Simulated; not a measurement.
```yaml
crystal:
  periodic: [false, false, false]
  atoms:
    - {symbol: Ru, position_ang: [-0.222796, 0.138660, -0.721034]}
    - {symbol: C, position_ang: [0.716299, 0.614806, 1.352564]}
    - {symbol: C, position_ang: [1.646845, 1.595971, 1.548421]}
    - {symbol: C, position_ang: [-0.390179, 1.362133, 1.266571]}
    - {symbol: C, position_ang: [-1.321704, -0.154311, 1.413581]}
    - {symbol: C, position_ang: [-0.970793, -1.036176, 1.202323]}
    - {symbol: C, position_ang: [0.486459, -0.584966, 1.142845]}
    - {symbol: H, position_ang: [2.656120, 1.174096, 1.069560]}
    - {symbol: H, position_ang: [2.338314, 1.827784, 2.726971]}
    - {symbol: H, position_ang: [1.861159, 2.892710, 0.950387]}
    - {symbol: H, position_ang: [-1.187508, 2.100111, 1.287554]}
    - {symbol: H, position_ang: [-2.759014, 0.038101, 1.467209]}
    - {symbol: H, position_ang: [-1.258781, -1.903650, 1.336663]}
    - {symbol: H, position_ang: [1.457669, -1.171071, 1.259695]}
    - {symbol: C, position_ang: [1.302354, 0.461028, -1.898223]}
    - {symbol: O, position_ang: [2.404751, 0.779627, -2.170624]}
    - {symbol: C, position_ang: [-1.362788, 0.992922, -1.749483]}
    - {symbol: O, position_ang: [-2.130524, 1.189794, -2.309071]}
    - {symbol: Ge, position_ang: [-0.898394, -1.922103, -2.239474]}
    - {symbol: H, position_ang: [-2.325423, -2.473504, -1.450274]}
    - {symbol: H, position_ang: [0.321097, -3.011479, -1.343781]}
    - {symbol: H, position_ang: [-0.570808, -1.705927, -3.325632]}
basis:
  gaussian: {orbitals: def2-SVPD}
total_charge: 1
magnetization: {spin_polarized: true, initial_magnetization: 1}
hamiltonian: {xc: {name: LC-wPBE}}
scf: {lower_state_search: full}
output: {forces: true}
```

```sh
$ dft run in.yaml --threads 4 --pin off --events-out ev --progress --plain --max-ram 6963MiB
```

It prints (some lines left out):

```
Functional definition: LC-wPBE
  name "LC-wPBE"
  cite "Vydrov & Scuseria, J. Chem. Phys. 125, 234109 (2006) doi:10.1063/1.2409292"
  cite "Heyd & Scuseria, J. Chem. Phys. 120, 7274 (2004) doi:10.1063/1.1668634"
  cite "Ernzerhof & Perdew, J. Chem. Phys. 109, 3313 (1998) doi:10.1063/1.476928"
  cite "Perdew, Burke & Ernzerhof, Phys. Rev. Lett. 77, 3865 (1996) doi:10.1103/PhysRevLett.77.3865"
  parent pbe
  parameter omega = 0.4/bohr
  exchange = pbe_x_sr(omega) + exact_x_lr(omega)
  correlation = pbe_c
3083 factors; their error is unknown
1298 factors; integrals over basis functions are off by at most 3.7e-5 eV
mean field evaluation 1: about -71562.2727 eV, gradient 7.7e1 eV
mean field evaluation 2: about -71473.6628 eV, gradient 1.6e2 eV
mean field evaluation 4: about -71588.8487 eV, gradient 1.3e1 eV
mean field evaluation 8: about -71589.8518 eV, gradient 6.1e-1 eV
mean field evaluation 16: about -71589.7238 eV, gradient 3.4e-2 eV
mean field evaluation 32: about -71589.7240 eV, gradient 5.2e-4 eV
mean field evaluation 64: about -71589.5141 eV, gradient 1.7e0 eV
mean field evaluation 96: about -71589.5051 eV, gradient 1.3e0 eV
mean field evaluation 128: about -71589.7240 eV, gradient 2.6e-4 eV
mean field evaluation 160: about -71541.2817 eV, gradient 1.0e2 eV
mean field evaluation 192: about -71589.8729 eV, gradient 7.9e-2 eV
mean field evaluation 224: about -71589.8244 eV, gradient 4.9e-1 eV
mean field evaluation 256: about -71589.7240 eV, gradient 2.6e-4 eV
mean field evaluation 288: about -71589.7234 eV, gradient 2.6e-1 eV
mean field -71589.72398937 eV, -2630.8738313514 hartree, gradient 2.6e-5 eV, S^2 0.795102; 15 other end points of the search recorded, 0 dependent functions left out
the calculation of the forces begins
reference -71589.72398938 eV, -2630.8738313520 hartree; 61, 60 occupied and 297, 298 virtual orbitals, 3083 factors
Total energy: -71589.72398938 eV, -2630.8738313520 hartree
Atom 0 at    -0.222796     0.138660    -0.721034 Å, force     4.522849    -2.993524     1.877644 eV/Å
Atom 1 at     0.716299     0.614806     1.352564 Å, force    -0.655556    10.735435     1.651378 eV/Å
Atom 2 at     1.646845     1.595971     1.548421 Å, force    14.540000     5.690458     0.979999 eV/Å
Atom 3 at    -0.390179     1.362133     1.266571 Å, force    -9.597861    -4.984291    -1.203259 eV/Å
Atom 4 at    -1.321704    -0.154311     1.413581 Å, force   -33.223225    62.951801    11.688135 eV/Å
Atom 5 at    -0.970793    -1.036176     1.202323 Å, force    29.513951   -48.122694   -13.022482 eV/Å
Atom 6 at     0.486459    -0.584966     1.142845 Å, force     5.226377   -13.653525    -0.664524 eV/Å
Atom 7 at     2.656120     1.174096     1.069560 Å, force    -1.404162     0.922320     0.750763 eV/Å
Atom 8 at     2.338314     1.827784     2.726971 Å, force    -3.209245    -1.033382    -3.396559 eV/Å
Atom 9 at     1.861159     2.892710     0.950387 Å, force    -2.024131    -4.384325     1.927810 eV/Å
Atom 10 at    -1.187508     2.100111     1.287554 Å, force     1.325557     1.320733     0.505675 eV/Å
Atom 11 at    -2.759014     0.038101     1.467209 Å, force     4.250520    -0.281712     0.243148 eV/Å
Atom 12 at    -1.258781    -1.903650     1.336663 Å, force    -2.625808    -9.055802     0.562054 eV/Å
Atom 13 at     1.457669    -1.171071     1.259695 Å, force    -1.566289    -0.505237    -0.506532 eV/Å
Atom 14 at     1.302354     0.461028    -1.898223 Å, force     4.002035     1.842836     1.159173 eV/Å
Atom 15 at     2.404751     0.779627    -2.170624 Å, force    -4.945000    -1.624478     0.337471 eV/Å
Atom 16 at    -1.362788     0.992922    -1.749483 Å, force    25.967442    -6.963712    18.847617 eV/Å
Atom 17 at    -2.130524     1.189794    -2.309071 Å, force   -30.183263     9.201389   -22.211463 eV/Å
Atom 18 at    -0.898394    -1.922103    -2.239474 Å, force    -3.761480    -4.426443    18.790720 eV/Å
Atom 19 at    -2.325423    -2.473504    -1.450274 Å, force     1.828718     0.894741    -1.779085 eV/Å
Atom 20 at     0.321097    -3.011479    -1.343781 Å, force    -1.749049     1.846084    -1.471206 eV/Å
Atom 21 at    -0.570808    -1.705927    -3.325632 Å, force     3.767621     2.623326   -15.066477 eV/Å
Dipole moment:     0.004921     0.033700     0.334968 e Å
```

Hardware: 4 threads of Arm Neoverse V2 on a shared host. Wall time 4.4 min, peak host memory 3 GiB.

In the def2 sets Ru takes a core potential; there is no spin–orbit coupling. LC-ωPBE has ω = 0.4 bohr⁻¹.

The dipole of an ion depends on the origin.
